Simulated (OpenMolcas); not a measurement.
Ti2+ (d2) in a complex was computed by SS-CASPT2, IPEA 0.25 Eh, imaginary shift 0.1 Eh with the d shell active (OpenMolcas, ANO-RCC-VTZP on the metal). Its lowest spin-free states, and all those of the highest spin:

```
2S+1  Degeneracy  E (cm-1)
   3           3         0
   1           3      4570
   1           2      5130
   1           1     11480
   3           3     23570
   1           3     29590
   3           3     30180
   1           3     32230
   3           1     48370
   1           2     57810
   1           1     67730
```

Task: Is the site octahedral, tetrahedral or cube-like, axial, or of lower symmetry?

Result: The states with 2S+1 = 3 have orbital degeneracies 3, 3, 3, 1. Threefold states need a cubic site. For d2 at this spin an octahedron puts the threefold T1 below the threefold T2 and a tetrahedron or cube puts the single A2 below the threefold T2, so the site is octahedral. The run had Ti2+ with 6 ligands (cyanide (C-bound)) in octahedral coordination (Oh) at 2.24 Å. A charge of +0.667 e stands 3.2 Å behind each ligand. Ligand basis ANO-RCC-VDZP.

Roots that are degenerate in the reference are averaged as groups; the widest CASPT2 spread within a group is 390 cm-1 (the 3-fold group of multiplicity 1 near 32200 cm-1 above the lowest state of its run). Shifts and gaps below about the spread of the groups concerned are not significant. Over all roots computed the reference weight is 0.55 to 0.57; a low but even weight reflects the number of correlated electrons. An orbital triplet at a regular site is open to Jahn-Teller coupling, which can distort the site and quench the lowest spin-orbit gaps and is left out. Ligand-to-metal charge-transfer states are missing. With cyanide B can be far above the real value. With no ligand orbital active B as a rule stays too high, so bands that hang on it stand too high and its fall with covalency is understated. With one d shell and no ligand orbital active, 10Dq can be off by tens of per cent for divalent 3d ions, low with halides held by bare charges and at times high in hosts. No π* orbital is active, which lowers the field, and the bond length is a model value, so 10Dq can be off either way by tens of per cent, and charge-transfer states below the high d-d states are missing. No measured value stands beside these numbers; the geometry is a model, was not optimised and need not be the one that this ion takes.

Time and hardware: the OpenMolcas run behind this (13 atoms in its input) needed 5.8 min (wall time) on one thread of Intel Xeon 6975P-C (Granite Rapids). Command: `OMP_NUM_THREADS=1 MOLCAS_MEM=2457 MOLCAS_PROJECT=a pymolcas a.inp > a.log`. The machine was shared with other jobs.
